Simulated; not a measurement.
Values are calculated unless marked as measured or tabulated.
Species: W+. Configuration: [Xe] 4f14 5d4 6s1. Level of theory: Dirac Kohn-Sham, PBE, spin-unpolarised, spherical densities, finite nucleus; open shells are shared between the two j in proportion to 2j + 1; Fermi nuclear charge, rms radius 5.3658 fm (a radial shooting solver on a logarithmic mesh with Libxc functionals).

Normalised radial functions P(r) = r R(r) (large component), r in bohr:

```
   r/bohr * 5p3/2, o 4f7/2 (the largest magnitude, 1.3, reaches the edge; | marks zero, & curves that meet)
 0.003787                             &
 0.005173                             &
 0.007124                             o*
 0.009733                             o*
   0.0133                             o *
  0.01816                             o  *
  0.02482                             o   *
   0.0339                             o    *
  0.04632                             o    *
  0.06378                             |o *
  0.08714                            *| o
    0.119                       *     |    o
   0.1626                      *      |         o
   0.2222                           * |                o
   0.3035                             |       *               o
   0.4147                             |          *               o
   0.5711                             |*                       o
   0.7801               *             |                  o
    1.066        *                    |          o
    1.456           *                 |     o
    1.989                   *         | o
    2.718                          *  |o
    3.713                            *o
    5.113                             &
    6.985                             &
    9.542                             &
    13.04                             &
```

5p3/2: eigenvalue -47.969 eV, 3 radial nodes at r = 0.0814, 0.235, 0.584 bohr, <r> = 1.28 bohr, 90 % of the charge inside 1.88 bohr. 4f7/2: eigenvalue -39.605 eV, 0 radial nodes, <r> = 0.613 bohr, 90 % of the charge inside 1.02 bohr.

Timing: the calculation behind this took 0.26 s of wall time on one thread of Arm Neoverse N1. The host was shared with other jobs.
